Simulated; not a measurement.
# Nudged elastic band run: CH₅AlSSi

Input file:

```yaml
crystal:
  periodic: [false, false, false]
  atoms:
    - { symbol: C, position_ang: [-0.431098, 0.778571, -1.409848] }
    - { symbol: Al, position_ang: [-0.654869, -0.666374, -0.111553] }
    - { symbol: Si, position_ang: [0.887155, -0.636632, 1.822901] }
    - { symbol: S, position_ang: [2.199783, 0.834488, 2.057419] }
    - { symbol: H, position_ang: [0.58034, 0.761872, -1.83695] }
    - { symbol: H, position_ang: [-0.534147, 1.756006, -0.920404] }
    - { symbol: H, position_ang: [-1.150766, 0.730558, -2.234505] }
    - { symbol: H, position_ang: [-1.740083, -1.826317, -0.215716] }
    - { symbol: H, position_ang: [0.843695, -1.732171, 2.848666] }
basis:
  gaussian: { orbitals: "6-31G*" }
hamiltonian:
  xc: b3lyp
  dispersion: d4
neb:
  order_check: false
  images: 7
  f_tol: 0.03
  max_iterations: 60
  final_atoms:
    - { symbol: C, position_ang: [-0.36291349, 0.58272869, -1.110982] }
    - { symbol: Al, position_ang: [-0.88137192, -0.98896521, -0.07032736] }
    - { symbol: Si, position_ang: [1.84206414, -0.30986327, 2.67601611] }
    - { symbol: S, position_ang: [2.27289557, 1.29213639, 1.63104204] }
    - { symbol: H, position_ang: [0.69552485, 0.53267712, -1.39800091] }
    - { symbol: H, position_ang: [-0.46240391, 1.49697736, -0.51141536] }
    - { symbol: H, position_ang: [-0.95945042, 0.7060946, -2.02159534] }
    - { symbol: H, position_ang: [-2.0696565, -1.96926719, -0.47029076] }
    - { symbol: H, position_ang: [-0.07467833, -1.34251749, 1.27556357] }
  initial_path:
    images:
      - { positions_ang: [[-0.431098, 0.778571, -1.409848], [-0.654869, -0.666374, -0.111553], [0.887155, -0.636632, 1.822901], [2.199783, 0.834488, 2.057419], [0.58034, 0.761872, -1.83695], [-0.534147, 1.756006, -0.920404], [-1.150766, 0.730558, -2.234505], [-1.740083, -1.826317, -0.215716], [0.843695, -1.732171, 2.848666]] }
      - { positions_ang: [[-0.44368489, 0.75696141, -1.43028908], [-0.57703458, -0.59008462, -0.03797723], [0.9146386, -0.57401591, 1.92000208], [2.26965948, 0.78550112, 2.31568304], [0.539853, 0.73711737, -1.90799348], [-0.57812874, 1.7560252, -1.02568264], [-1.18816785, 0.61805088, -2.20096514], [-1.64361033, -1.75852025, -0.06963494], [0.70648532, -1.73103421, 2.4368674]] }
      - { positions_ang: [[-0.45627178, 0.73535181, -1.45073017], [-0.49920015, -0.51379524, 0.03559854], [0.94212219, -0.51139981, 2.01710316], [2.33953595, 0.73651425, 2.57394707], [0.49936599, 0.71236275, -1.97903696], [-0.62211049, 1.75604439, -1.13096128], [-1.2255697, 0.50554377, -2.16742529], [-1.54713765, -1.6907235, 0.07644613], [0.56927564, -1.72989742, 2.0250688]] }
      - { positions_ang: [[-0.46885867, 0.71374222, -1.47117125], [-0.42136573, -0.43750585, 0.1091743], [0.96960579, -0.44878372, 2.11420424], [2.40941243, 0.68752737, 2.83221111], [0.45887899, 0.68760812, -2.05008043], [-0.66609223, 1.75606359, -1.23623992], [-1.26297156, 0.39303665, -2.13388543], [-1.45066498, -1.62292675, 0.22252719], [0.43206596, -1.72876063, 1.61327019]] }
      - { positions_ang: [[-0.48144555, 0.69213262, -1.49161234], [-0.34353131, -0.36121647, 0.18275007], [0.99708938, -0.38616763, 2.21130533], [2.4792889, 0.6385405, 3.09047515], [0.41839199, 0.66285349, -2.12112391], [-0.71007397, 1.75608279, -1.34151856], [-1.30037341, 0.28052954, -2.10034558], [-1.3541923, -1.55513, 0.36860825], [0.29485628, -1.72762384, 1.20147159]] }
      - { positions_ang: [[-0.45181254, 0.66478164, -1.39645475], [-0.47799146, -0.51815366, 0.11948071], [1.20833307, -0.36709154, 2.32748302], [2.42769057, 0.80193947, 2.72561687], [0.4876752, 0.6303094, -1.94034316], [-0.64815646, 1.69130643, -1.13399276], [-1.21514266, 0.3869208, -2.08065802], [-1.53305835, -1.6586643, 0.1588835], [0.20247263, -1.63134726, 1.21999459]] }
      - { positions_ang: [[-0.42217952, 0.63743066, -1.30129717], [-0.61245161, -0.67509084, 0.05621136], [1.41957676, -0.34801545, 2.44366072], [2.37609224, 0.96533844, 2.3607586], [0.55695842, 0.59776531, -1.75956241], [-0.58623894, 1.62653008, -0.92646696], [-1.12991192, 0.49331207, -2.06097046], [-1.7119244, -1.7621986, -0.05084125], [0.11008897, -1.53507067, 1.23851758]] }
      - { positions_ang: [[-0.3925465, 0.61007968, -1.20613958], [-0.74691177, -0.83202803, -0.007058], [1.63082045, -0.32893936, 2.55983841], [2.3244939, 1.12873742, 1.99590032], [0.62624164, 0.56522122, -1.57878166], [-0.52432143, 1.56175372, -0.71894116], [-1.04468117, 0.59970333, -2.0412829], [-1.89079045, -1.86573289, -0.26056601], [0.01770532, -1.43879408, 1.25704058]] }
      - { positions_ang: [[-0.36291349, 0.58272869, -1.110982], [-0.88137192, -0.98896521, -0.07032736], [1.84206414, -0.30986327, 2.67601611], [2.27289557, 1.29213639, 1.63104204], [0.69552485, 0.53267712, -1.39800091], [-0.46240391, 1.49697736, -0.51141536], [-0.95945042, 0.7060946, -2.02159534], [-2.0696565, -1.96926719, -0.47029076], [-0.07467833, -1.34251749, 1.27556357]] }
```

Launched with:

```bash
$ dft run input.yaml --threads 2 --pin off --max-ram 3072MiB --backend cpu --events-out ev --progress --plain --runs-dir out
```

Output, in part (warnings, iteration lines):

```
NEB end point (image 0): max|allowed force component| = 1.763e-2 eV/Å (the criterion of neb.relax_end_points is 1.000e-2)
NEB end point (image 8): max|allowed force component| = 1.222e-2 eV/Å (the criterion of neb.relax_end_points is 1.000e-2)
NEB iter   1: max|band force component| = 1.733e1 eV/Å  barrier→ = 4.4607 eV  barrier← = 4.1198 eV  Δτ_max = 0.2000 Å  (237 SCF iters)
NEB iter   2: max|band force component| = 2.738e0 eV/Å  barrier→ = 1.9027 eV  barrier← = 1.5618 eV  Δτ_max = 0.2000 Å  (214 SCF iters)
NEB iter   3: max|band force component| = 1.291e0 eV/Å  barrier→ = 1.0860 eV  barrier← = 0.7452 eV  Δτ_max = 0.2000 Å  (211 SCF iters)
NEB iter   4: max|band force component| = 6.294e-1 eV/Å  barrier→ = 0.6652 eV  barrier← = 0.3243 eV  Δτ_max = 0.1964 Å  (208 SCF iters)
NEB iter   5: max|band force component| = 5.120e-1 eV/Å  barrier→ = 0.5226 eV  barrier← = 0.1817 eV  Δτ_max = 0.2000 Å  (204 SCF iters)
NEB iter   6: max|band force component| = 5.747e-1 eV/Å  barrier→ = 0.4300 eV  barrier← = 0.0891 eV  Δτ_max = 0.1009 Å  (202 SCF iters)
NEB iter   7: max|band force component| = 4.575e-1 eV/Å  barrier→ = 0.4121 eV  barrier← = 0.0713 eV  CI = image 6  Δτ_max = 0.1010 Å  (198 SCF iters)
NEB iter   8: max|band force component| = 1.834e-1 eV/Å  barrier→ = 0.4050 eV  barrier← = 0.0641 eV  CI = image 6  Δτ_max = 0.2000 Å  (201 SCF iters)
NEB iter   9: max|band force component| = 5.201e-1 eV/Å  barrier→ = 0.4018 eV  barrier← = 0.0609 eV  CI = image 6  Δτ_max = 0.1011 Å  (201 SCF iters)
NEB iter  10: max|band force component| = 3.491e-1 eV/Å  barrier→ = 0.4013 eV  barrier← = 0.0604 eV  CI = image 6  Δτ_max = 0.0998 Å  (200 SCF iters)
NEB iter  11: max|band force component| = 1.693e-1 eV/Å  barrier→ = 0.4010 eV  barrier← = 0.0601 eV  CI = image 6  Δτ_max = 0.1389 Å  (199 SCF iters)
NEB iter  12: max|band force component| = 1.343e-1 eV/Å  barrier→ = 0.4003 eV  barrier← = 0.0594 eV  CI = image 6  Δτ_max = 0.1827 Å  (192 SCF iters)
NEB iter  13: max|band force component| = 2.082e-1 eV/Å  barrier→ = 0.3995 eV  barrier← = 0.0586 eV  CI = image 6  Δτ_max = 0.0910 Å  (195 SCF iters)
NEB iter  14: max|band force component| = 1.187e-1 eV/Å  barrier→ = 0.3983 eV  barrier← = 0.0574 eV  CI = image 6  Δτ_max = 0.0916 Å  (183 SCF iters)
NEB iter  15: max|band force component| = 1.058e-1 eV/Å  barrier→ = 0.3966 eV  barrier← = 0.0557 eV  CI = image 6  Δτ_max = 0.0917 Å  (174 SCF iters)
NEB iter  16: max|band force component| = 5.706e-2 eV/Å  barrier→ = 0.3950 eV  barrier← = 0.0542 eV  CI = image 6  Δτ_max = 0.0920 Å  (186 SCF iters)
NEB iter  17: max|band force component| = 5.598e-2 eV/Å  barrier→ = 0.3939 eV  barrier← = 0.0530 eV  CI = image 6  Δτ_max = 0.0922 Å  (194 SCF iters)
NEB iter  18: max|band force component| = 2.410e-1 eV/Å  barrier→ = 0.3923 eV  barrier← = 0.0514 eV  CI = image 6  Δτ_max = 0.0460 Å  (199 SCF iters)
NEB iter  19: max|band force component| = 1.503e-1 eV/Å  barrier→ = 0.3908 eV  barrier← = 0.0499 eV  CI = image 6  Δτ_max = 0.0459 Å  (185 SCF iters)
NEB iter  20: max|band force component| = 8.949e-2 eV/Å  barrier→ = 0.3896 eV  barrier← = 0.0487 eV  CI = image 6  Δτ_max = 0.0919 Å  (181 SCF iters)
NEB iter  21: max|band force component| = 1.022e-1 eV/Å  barrier→ = 0.3880 eV  barrier← = 0.0471 eV  CI = image 6  Δτ_max = 0.0926 Å  (188 SCF iters)
NEB iter  22: max|band force component| = 1.213e-1 eV/Å  barrier→ = 0.3867 eV  barrier← = 0.0459 eV  CI = image 6  Δτ_max = 0.0932 Å  (189 SCF iters)
NEB iter  23: max|band force component| = 1.510e-1 eV/Å  barrier→ = 0.3855 eV  barrier← = 0.0447 eV  CI = image 6  Δτ_max = 0.0922 Å  (189 SCF iters)
NEB iter  24: max|band force component| = 1.677e0 eV/Å  barrier→ = 0.3908 eV  barrier← = 0.0499 eV  CI = image 3  Δτ_max = 0.0920 Å  (192 SCF iters)
NEB iter  25: max|band force component| = 1.444e0 eV/Å  barrier→ = 0.4401 eV  barrier← = 0.0992 eV  CI = image 3  Δτ_max = 0.1834 Å  (196 SCF iters)
NEB iter  26: max|band force component| = 1.392e0 eV/Å  barrier→ = 0.5048 eV  barrier← = 0.1639 eV  CI = image 3  Δτ_max = 0.2000 Å  (199 SCF iters)
NEB iter  27: max|band force component| = 1.351e0 eV/Å  barrier→ = 0.5598 eV  barrier← = 0.2189 eV  CI = image 3  Δτ_max = 0.1997 Å  (200 SCF iters)
NEB iter  28: max|band force component| = 1.343e0 eV/Å  barrier→ = 0.5388 eV  barrier← = 0.1979 eV  CI = image 3  Δτ_max = 0.1916 Å  (188 SCF iters)
NEB iter  29: max|band force component| = 1.029e0 eV/Å  barrier→ = 0.5359 eV  barrier← = 0.1950 eV  CI = image 3  Δτ_max = 0.1962 Å  (195 SCF iters)
NEB iter  30: max|band force component| = 1.135e0 eV/Å  barrier→ = 0.5341 eV  barrier← = 0.1932 eV  CI = image 3  Δτ_max = 0.2000 Å  (196 SCF iters)
NEB iter  31: max|band force component| = 6.926e-1 eV/Å  barrier→ = 0.5510 eV  barrier← = 0.2101 eV  CI = image 7  Δτ_max = 0.1984 Å  (189 SCF iters)
NEB iter  32: max|band force component| = 1.383e0 eV/Å  barrier→ = 0.5179 eV  barrier← = 0.1771 eV  CI = image 3  Δτ_max = 0.2000 Å  (200 SCF iters)
NEB iter  33: max|band force component| = 9.710e-1 eV/Å  barrier→ = 0.5333 eV  barrier← = 0.1924 eV  CI = image 3  Δτ_max = 0.1851 Å  (201 SCF iters)
NEB iter  34: max|band force component| = 8.841e-1 eV/Å  barrier→ = 0.6662 eV  barrier← = 0.3253 eV  CI = image 7  Δτ_max = 0.2000 Å  (194 SCF iters)
NEB iter  35: max|band force component| = 1.069e0 eV/Å  barrier→ = 0.7086 eV  barrier← = 0.3677 eV  CI = image 7  Δτ_max = 0.1968 Å  (201 SCF iters)
NEB iter  36: max|band force component| = 1.123e0 eV/Å  barrier→ = 0.5801 eV  barrier← = 0.2393 eV  CI = image 7  Δτ_max = 0.2000 Å  (199 SCF iters)
NEB iter  37: max|band force component| = 1.230e0 eV/Å  barrier→ = 0.4964 eV  barrier← = 0.1555 eV  CI = image 3  Δτ_max = 0.0993 Å  (204 SCF iters)
NEB iter  38: max|band force component| = 8.846e-1 eV/Å  barrier→ = 0.4233 eV  barrier← = 0.0824 eV  CI = image 7  Δτ_max = 0.2000 Å  (182 SCF iters)
NEB iter  39: max|band force component| = 1.186e0 eV/Å  barrier→ = 0.3715 eV  barrier← = 0.0306 eV  CI = image 6  Δτ_max = 0.2000 Å  (200 SCF iters)
NEB iter  40: max|band force component| = 1.150e0 eV/Å  barrier→ = 0.3904 eV  barrier← = 0.0496 eV  CI = image 5  Δτ_max = 0.2000 Å  (202 SCF iters)
NEB iter  41: max|band force component| = 7.630e-1 eV/Å  barrier→ = 0.6058 eV  barrier← = 0.2649 eV  CI = image 6  Δτ_max = 0.2000 Å  (195 SCF iters)
NEB iter  42: max|band force component| = 5.316e-1 eV/Å  barrier→ = 0.4049 eV  barrier← = 0.0641 eV  CI = image 6  Δτ_max = 0.1979 Å  (194 SCF iters)
NEB iter  43: max|band force component| = 4.987e-1 eV/Å  barrier→ = 0.4278 eV  barrier← = 0.0869 eV  CI = image 6  Δτ_max = 0.2000 Å  (204 SCF iters)
NEB iter  44: max|band force component| = 4.811e-1 eV/Å  barrier→ = 0.4347 eV  barrier← = 0.0938 eV  CI = image 6  Δτ_max = 0.1999 Å  (199 SCF iters)
NEB iter  45: max|band force component| = 4.806e-1 eV/Å  barrier→ = 0.4288 eV  barrier← = 0.0879 eV  CI = image 6  Δτ_max = 0.1004 Å  (195 SCF iters)
NEB iter  46: max|band force component| = 4.071e0 eV/Å  barrier→ = 0.4102 eV  barrier← = 0.0693 eV  CI = image 5  Δτ_max = 0.1007 Å  (200 SCF iters)
NEB iter  47: max|band force component| = 8.348e-1 eV/Å  barrier→ = 0.5083 eV  barrier← = 0.1674 eV  CI = image 6  Δτ_max = 0.2000 Å  (194 SCF iters)
NEB iter  48: max|band force component| = 4.276e-1 eV/Å  barrier→ = 0.4490 eV  barrier← = 0.1081 eV  CI = image 6  Δτ_max = 0.2000 Å  (195 SCF iters)
NEB iter  49: max|band force component| = 4.092e-1 eV/Å  barrier→ = 0.4306 eV  barrier← = 0.0898 eV  CI = image 6  Δτ_max = 0.2000 Å  (196 SCF iters)
NEB iter  50: max|band force component| = 4.442e-1 eV/Å  barrier→ = 0.4183 eV  barrier← = 0.0774 eV  CI = image 6  Δτ_max = 0.1977 Å  (197 SCF iters)
NEB iter  51: max|band force component| = 5.221e-1 eV/Å  barrier→ = 0.4068 eV  barrier← = 0.0659 eV  CI = image 6  Δτ_max = 0.0993 Å  (196 SCF iters)
NEB iter  52: max|band force component| = 4.824e-1 eV/Å  barrier→ = 0.4001 eV  barrier← = 0.0593 eV  CI = image 6  Δτ_max = 0.1006 Å  (199 SCF iters)
NEB iter  53: max|band force component| = 2.659e-1 eV/Å  barrier→ = 0.3933 eV  barrier← = 0.0524 eV  CI = image 6  Δτ_max = 0.1789 Å  (193 SCF iters)
NEB iter  54: max|band force component| = 3.545e-1 eV/Å  barrier→ = 0.3910 eV  barrier← = 0.0501 eV  CI = image 6  Δτ_max = 0.0897 Å  (192 SCF iters)
NEB iter  55: max|band force component| = 2.195e-1 eV/Å  barrier→ = 0.3906 eV  barrier← = 0.0498 eV  CI = image 6  Δτ_max = 0.0893 Å  (198 SCF iters)
NEB iter  56: max|band force component| = 1.272e-1 eV/Å  barrier→ = 0.3915 eV  barrier← = 0.0506 eV  CI = image 6  Δτ_max = 0.0900 Å  (186 SCF iters)
NEB iter  57: max|band force component| = 1.012e-1 eV/Å  barrier→ = 0.3920 eV  barrier← = 0.0511 eV  CI = image 6  Δτ_max = 0.0448 Å  (193 SCF iters)
NEB iter  58: max|band force component| = 7.984e-2 eV/Å  barrier→ = 0.3919 eV  barrier← = 0.0510 eV  CI = image 6  Δτ_max = 0.0448 Å  (185 SCF iters)
NEB iter  59: max|band force component| = 9.819e-2 eV/Å  barrier→ = 0.3921 eV  barrier← = 0.0512 eV  CI = image 6  Δτ_max = 0.0449 Å  (191 SCF iters)
NEB iter  60: max|band force component| = 5.970e-2 eV/Å  barrier→ = 0.3921 eV  barrier← = 0.0513 eV  CI = image 6  Δτ_max = 0.0448 Å  (189 SCF iters)
Error: NEB band did not converge after 60 iterations: max|band force component| = 5.97e-2 eV/Å (threshold 3.0e-2); raise `neb.max_iterations` in a new run, which can start from the last band evaluated (`neb.initial_path`, with `crystal.atoms` and `neb.final_atoms` set to its first and last images), …
```

It did not converge within its limit. The band didn't meet its force threshold, so its energies are provisional: the largest band force was still 0.06 eV/Å, and over the last iterations the top stayed at 0.39 eV. Neighbouring images lie up to 4.2 Å apart, so the band is torn or far too coarse. Inner images lie below an end point, which means an intermediate or an end that isn't the lowest structure nearby. The orbitals stay closed-shell, which can raise the energy where a bond breaks towards radicals; this wasn't checked here.

Final band (atoms are numbered from 1 in the order of the input):

```csv
image,path coordinate (Å),energy (kJ/mol),Al2–Si3 (Å),Si3–H9 (Å),Al2–H9 (Å)
0,0.00,0.0,2.47,1.50,3.48
1,2.43,-0.7,2.47,1.50,3.50
2,4.86,0.8,2.46,1.50,3.39
3,7.28,20.8,2.74,3.06,1.61
4,9.70,21.8,2.74,2.91,1.61
5,12.12,31.8,3.87,2.54,1.61
6,14.54,37.8,3.88,2.81,1.60
7,18.71,-38.8,3.53,1.54,3.06
8,22.88,32.9,3.93,2.59,1.61
```

Time of the run: 8.3 min on 2 threads of Intel(R) Xeon(R) 6975P-C (Granite Rapids), with other jobs on the host, peak memory 0.19 GiB.
